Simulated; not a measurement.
A barrier at the coupled-cluster level

Start structure (CH6ClMgN, closed shell), relaxed at PBE0-D4/def2-TZVP:

Mg1  (-0.245, -0.741, -0.310)
C2  (0.043, -0.752, 1.757)
Cl3  (-0.813, -1.847, -2.176)
H4  (0.435, 1.952, -0.703)
N5  (0.140, 1.176, -1.286)
H6  (-0.894, -0.928, 2.297)
H7  (0.454, 0.190, 2.136)
H8  (0.732, -1.545, 2.068)
H9  (0.847, 1.036, -2.002)
H10  (-0.700, 1.459, -1.781)
(Å)

The step: CH₃ClMg ([CH3][Mg][Cl]) + NH₃ → MgNH₂Cl ([NH2][Mg][Cl]) + CH₄ (still joined by a long Mg–C bond); bonds formed: C2–H4; dative contacts that become bonds: Mg1–N5; bonds broken: H4–N5; bonds weakened to dative contacts: Mg1–C2. Basis: def2-TZVPP and def2-QZVPP; cores frozen in the correlated methods. The outer core shell of Li, Na, Mg and K is correlated. The def2 sets are not built for correlating such inner shells, so the correlated values are less sure here. Extrapolation: Hartree–Fock as exp(−7.88 √X), correlation as X^−2.97. Energies below are by CCSD(T) at an estimated basis limit (MP2 extrapolated from triple and quadruple zeta, plus CCSD(T) − MP2 in triple zeta).

Problem. What are the electronic barrier and the energy of the step, from the start structure to the end structure? (An estimate is asked for; the value comes from the calculation.)

Solution. The calculation gives: Barrier 116.3 kJ/mol; step energy 6.4 kJ/mol (uphill); reverse barrier, their difference, 109.9 kJ/mol. Barrier and step energy count from the start structure, the reverse barrier from the end structure.

The saddle point: One imaginary mode of 1395i cm⁻¹.
| pair | start (Å) | saddle (Å) | end (Å) |
| --- | --- | --- | --- |
| Mg1–N5 | 2.19 | 2.00 | 1.88 |
| C2–H4 | 3.68 | 1.44 | 1.09 |
| Mg1–C2 | 2.09 | 2.24 | 2.62 |
| H4–N5 | 1.01 | 1.34 | 2.99 |

Zero-point energy (harmonic, PBE0-D4): ZPE is 192.9 kJ/mol at the start and 179.6 kJ/mol at the saddle, so the barrier goes from 116.3 to 102.9 kJ/mol.

No T1 diagnostic of these runs exceeds 0.010. The start structure is not quite a true minimum (one mode of 54i cm⁻¹).

Labels in which every atom is bracketed show which atoms are joined, not bond orders.

For scale, one of the runs: CCSD(T)/def2-TZVPP, 220 basis functions, launched by `dft run in.yaml --threads 4 --pin off --events-out ev --progress --plain --max-ram 9574MiB`. Time: 110 s of wall clock on 4 CPU threads of an Arm Neoverse V1; the host was shared. Peak host memory: 3.6 GiB.
